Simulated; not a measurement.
Two isomers of C2H8O2Si: A = `CO[SiH2]OC`, B = `OCOC[SiH3]`.

Isolated molecules relaxed with PBE0-D4/def2-TZVP; ΔE leaves out vibrations. CCSD(T)/CBS is the MP2 limit (def2-TZVPP, def2-QZVPP) plus CCSD(T) − MP2 in def2-TZVPP, frozen cores. DFT in def2-TZVPP. B3LYP here is the variant with VWN-RPA as its local correlation; programs differ in this. Each species was taken in one conformer, which may not be the lowest.

A:

Z-matrix (Å, degrees):
```
C
O 1 1.410
H 1 1.095 2 111.2
H 1 1.096 2 111.6 3 121.2
H 1 1.091 2 108.4 3 -119.3
Si 2 1.636 1 123.5 3 -75.6
O 6 1.636 2 113.5 1 66.6
H 6 1.482 2 110.4 1 -50.3
H 6 1.483 2 104.4 1 -173.1
C 7 1.410 6 123.5 2 66.6
H 10 1.095 7 111.2 6 -75.6
H 10 1.091 7 108.4 6 165.1
H 10 1.096 7 111.7 6 45.6
```

B:

```xyz
13

O    -0.646   -2.262    0.434
C     0.490   -1.451    0.396
O     0.312   -0.226    1.036
C    -0.602    0.640    0.367
Si    0.251    1.693   -0.959
H    -0.831   -2.471    1.355
H     1.342   -1.917    0.902
H     0.716   -1.320   -0.669
H    -1.019    1.305    1.128
H    -1.442    0.071   -0.045
H    -0.764    2.544   -1.637
H     0.913    0.835   -1.979
H     1.279    2.561   -0.329
```

(1) Which is lower in electronic energy at CCSD(T)/CBS, and by how much? (An estimate is asked.)

(2) Give E(B) − E(A) in kJ/mol with PBE-D4, r2SCAN-D4, HF/def2-TZVPP, B3LYP, B2PLYP, MP2/def2-TZVPP, B3LYP-D4. (Estimate.)

Largest T1 diagnostic: 0.012.

Answers

(1) The calculation gave: A, by 253.1 kJ/mol.

(2) Computed: PBE-D4 225.1, r2SCAN-D4 246.2, HF/def2-TZVPP 275.3, B3LYP 252.0, B2PLYP 256.5, MP2/def2-TZVPP 259.2, B3LYP-D4 251.6. None reverses the order clearly.

From PBE to PBE0 (25 % exact exchange), in def2-TZVPP and without D4, E(B) − E(A) moves by +10.2 kJ/mol. In def2-TZVPP, CCSD(T) changes the Hartree–Fock value by −26.2 kJ/mol (the triples alone add −4.6 kJ/mol) and MP2 changes it by −16.1 kJ/mol.

Wall times of runs on species here (13 atoms): PBE-D4/def2-TZVPP single point (2 runs), 2.9 to 3.3 s each; PBE0-D4/def2-TZVPP single point (2 runs), 3.3 to 3.9 s each; B3LYP-D4/def2-TZVPP single point (2 runs), 5.5 to 6 s each; MP2/def2-QZVPP single point (2 runs), 27 to 45 s each; PBE0-D4/def2-TZVP vibrational analysis, 3.4 min; CCSD(T)/def2-TZVPP single point (2 runs), 2.5 to 5.3 min each. They ran on 4 threads of Arm Neoverse V1 or Intel Xeon Platinum 8259CL. The hosts were shared, and the program was a development build.
